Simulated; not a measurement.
Ionisation ladder of mendelevium, from Md LXVII to Md LXXXVIII. Each ion is in the ground configuration listed by NIST, and IE = E(next ion) - E(this ion). Method: Dirac Kohn-Sham, BLYP, spin-unpolarised, spherical densities, finite nucleus; open shells fill j = l - 1/2 first; Fermi nuclear charge, rms radius 5.89 fm (estimated from 0.836 A^(1/3) + 0.57 fm); computed with a radial shooting solver on a logarithmic mesh with Libxc functionals.

[
 {"species": "Md LXVII", "configuration": "[Ar] 3d10 4s2 4p5", "IE, Delta-SCF (eV)": "4811.1", "-e(HOMO) (eV)": "4768.7", "HOMO": "4p3/2", "IE, NIST (eV)": "4800", "kind": "theory", "error (eV)": "+11.1"},
 {"species": "Md LXVIII", "configuration": "[Ar] 3d10 4s2 4p4", "IE, Delta-SCF (eV)": "4896.0", "-e(HOMO) (eV)": "4853.5", "HOMO": "4p3/2", "IE, NIST (eV)": "4890", "kind": "theory", "error (eV)": "+6.0"},
 {"species": "Md LXIX", "configuration": "[Ar] 3d10 4s2 4p3", "IE, Delta-SCF (eV)": "4980.9", "-e(HOMO) (eV)": "4938.4", "HOMO": "4p3/2", "IE, NIST (eV)": "4970", "kind": "theory", "error (eV)": "+10.9"},
 {"species": "Md LXX", "configuration": "[Ar] 3d10 4s2 4p2", "IE, Delta-SCF (eV)": "5607.3", "-e(HOMO) (eV)": "5559.8", "HOMO": "4p1/2", "IE, NIST (eV)": "5580", "kind": "theory", "error (eV)": "+27.3"},
 {"species": "Md LXXI", "configuration": "[Ar] 3d10 4s2 4p1", "IE, Delta-SCF (eV)": "5702.4", "-e(HOMO) (eV)": "5654.9", "HOMO": "4p1/2", "IE, NIST (eV)": "5680", "kind": "theory", "error (eV)": "+22.4"},
 {"species": "Md LXXII", "configuration": "[Ar] 3d10 4s2", "IE, Delta-SCF (eV)": "5964.9", "-e(HOMO) (eV)": "5918.9", "HOMO": "4s1/2", "IE, NIST (eV)": "5930", "kind": "theory", "error (eV)": "+34.9"},
 {"species": "Md LXXIII", "configuration": "[Ar] 3d10 4s1", "IE, Delta-SCF (eV)": "6056.8", "-e(HOMO) (eV)": "6010.8", "HOMO": "4s1/2", "IE, NIST (eV)": "6030", "kind": "theory", "error (eV)": "+26.8"},
 {"species": "Md LXXIV", "configuration": "[Ar] 3d10", "IE, Delta-SCF (eV)": "9440.2", "-e(HOMO) (eV)": "9344.4", "HOMO": "3d5/2", "IE, NIST (eV)": "9430", "kind": "theory", "error (eV)": "+10.2"},
 {"species": "Md LXXV", "configuration": "[Ar] 3d9", "IE, Delta-SCF (eV)": "9632.7", "-e(HOMO) (eV)": "9536.2", "HOMO": "3d5/2", "IE, NIST (eV)": "9620", "kind": "theory", "error (eV)": "+12.7"},
 {"species": "Md LXXVI", "configuration": "[Ar] 3d8", "IE, Delta-SCF (eV)": "9826.6", "-e(HOMO) (eV)": "9729.4", "HOMO": "3d5/2", "IE, NIST (eV)": "9810", "kind": "theory", "error (eV)": "+16.6"},
 {"species": "Md LXXVII", "configuration": "[Ar] 3d7", "IE, Delta-SCF (eV)": "10021.9", "-e(HOMO) (eV)": "9924.0", "HOMO": "3d5/2", "IE, NIST (eV)": "10020", "kind": "theory", "error (eV)": "+1.9"},
 {"species": "Md LXXVIII", "configuration": "[Ar] 3d6", "IE, Delta-SCF (eV)": "10218.6", "-e(HOMO) (eV)": "10120.1", "HOMO": "3d5/2", "IE, NIST (eV)": "10220", "kind": "theory", "error (eV)": "-1.4"},
 {"species": "Md LXXIX", "configuration": "[Ar] 3d5", "IE, Delta-SCF (eV)": "10416.7", "-e(HOMO) (eV)": "10317.4", "HOMO": "3d5/2", "IE, NIST (eV)": "10410", "kind": "theory", "error (eV)": "+6.7"},
 {"species": "Md LXXX", "configuration": "[Ar] 3d4", "IE, Delta-SCF (eV)": "10944.3", "-e(HOMO) (eV)": "10840.0", "HOMO": "3d3/2", "IE, NIST (eV)": "10930", "kind": "theory", "error (eV)": "+14.3"},
 {"species": "Md LXXXI", "configuration": "[Ar] 3d3", "IE, Delta-SCF (eV)": "11153.8", "-e(HOMO) (eV)": "11048.8", "HOMO": "3d3/2", "IE, NIST (eV)": "11130", "kind": "theory", "error (eV)": "+23.8"},
 {"species": "Md LXXXII", "configuration": "[Ar] 3d2", "IE, Delta-SCF (eV)": "11364.7", "-e(HOMO) (eV)": "11259.0", "HOMO": "3d3/2", "IE, NIST (eV)": "11350", "kind": "theory", "error (eV)": "+14.7"},
 {"species": "Md LXXXIII", "configuration": "[Ar] 3d1", "IE, Delta-SCF (eV)": "11576.8", "-e(HOMO) (eV)": "11470.5", "HOMO": "3d3/2", "IE, NIST (eV)": "11560", "kind": "theory", "error (eV)": "+16.8"},
 {"species": "Md LXXXIV", "configuration": "[Ar]", "IE, Delta-SCF (eV)": "12159.6", "-e(HOMO) (eV)": "12069.5", "HOMO": "3p3/2", "IE, NIST (eV)": "12130", "kind": "theory", "error (eV)": "+29.6"},
 {"species": "Md LXXXV", "configuration": "[Ne] 3s2 3p5", "IE, Delta-SCF (eV)": "12340.1", "-e(HOMO) (eV)": "12249.8", "HOMO": "3p3/2", "IE, NIST (eV)": "12310", "kind": "theory", "error (eV)": "+30.1"},
 {"species": "Md LXXXVI", "configuration": "[Ne] 3s2 3p4", "IE, Delta-SCF (eV)": "12520.9", "-e(HOMO) (eV)": "12430.5", "HOMO": "3p3/2", "IE, NIST (eV)": "12500", "kind": "theory", "error (eV)": "+20.9"},
 {"species": "Md LXXXVII", "configuration": "[Ne] 3s2 3p3", "IE, Delta-SCF (eV)": "12701.8", "-e(HOMO) (eV)": "12611.4", "HOMO": "3p3/2", "IE, NIST (eV)": "12680", "kind": "theory", "error (eV)": "+21.8"},
 {"species": "Md LXXXVIII", "configuration": "[Ne] 3s2 3p2", "IE, Delta-SCF (eV)": "14628.6", "-e(HOMO) (eV)": "14523.5", "HOMO": "3p1/2", "IE, NIST (eV)": "14560", "kind": "theory", "error (eV)": "+68.6"}
]

Reference values: NIST Atomic Spectra Database (exp. = measured, semi-emp. = semi-empirical, theory = theoretical value adopted there). The ionisation energy per charge of the ion left behind rises most, in proportion, at Md LXXIV ([Ar] 3d10), from 82.970 to 127.57 eV. Spin polarisation and multiplet splitting are left out, so open shells lie too high by an amount that depends on their filling.

Beside tabulated values, note that spin-unpolarised runs miss the spin-polarisation part of the exchange energy of open shells.

Cost: 23 timed runs behind this took 0.05 to 0.09 s of wall time each (median 0.06 s), on one thread (processor not recorded).
